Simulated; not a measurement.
Values are calculated unless marked as measured or tabulated.
Numerical settings for the lawrencium ion Lr+, [Rn] 5f14 7s2. Level of theory: scalar-relativistic Kohn-Sham, BLYP, spin-polarised, spherical densities, finite nucleus; Fermi nuclear charge, rms radius 5.95 fm (estimated from 0.836 A^(1/3) + 0.57 fm) (a radial shooting solver on a logarithmic mesh with Libxc functionals). The defaults (mesh step 0.008 in ln r, mesh end at 40 bohr or more with all orbitals vanishing there, Anderson mixing 0.5 over 9 steps, residual threshold near 1e-9 with the energy settled to 1e-9 hartree or 1e-11 of itself, here a cap of 83 iterations) give E = -37493.277 hartree and 7s at -11.420 eV in 15 iterations. Run on one thread of a shared host, so times are rough (Arm Neoverse N1): 0.46 s of CPU time, 0.46 s wall, 15 iterations on 2398 mesh points. Changes against that run (0 stands for a change within the tolerance of the run):

| setting | iterations | converged | E (mhartree) | e(7s) (meV) | CPU (s) |
|---|---|---|---|---|---|
| mesh step in ln r 0.2 | 4 | no | diverged | - | 0.03 |
| mesh step in ln r 0.003 | 17 | yes | 0 | 0 | 1.3 |
| mesh step in ln r 0.005 | 16 | yes | 0 | 0 | 0.75 |
| mesh end (bohr) 3 | 15 | level above zero | +2.39e+03 | +3.18e+04 | 0.38 |
| mesh end (bohr) 5 | 15 | yes | +122 | +2.69e+03 | 0.41 |
| residual threshold 1e-16 | 83 | no | 0 | 0 | 1.1 |
| residual threshold 0.001 | 11 | yes | 0 | -0.0724 | 0.38 |
| mixing 0.2 | 19 | yes | 0 | 0 | 0.57 |
| linear mixing, mixing 0.2 | 83 | no | 0 | 0 | 1.9 |
| linear mixing, mixing 0.05 | 83 | no | -54.2 | -56.5 | 2.4 |
| mixing history 2 | 25 | yes | 0 | 0 | 0.66 |
| iteration cap 3 | 3 | no | -878 | -907 | 0.13 |

Settled on a wrong energy, with an occupied level pushed above zero by the early mesh end: mesh end (bohr) 3 (+2.39 hartree). Apart from these: settings that end as converged yet miss the energy by more than 1 mhartree: mesh end (bohr) 5 (+0.122 hartree). A mesh that ends early acts as a hard wall.
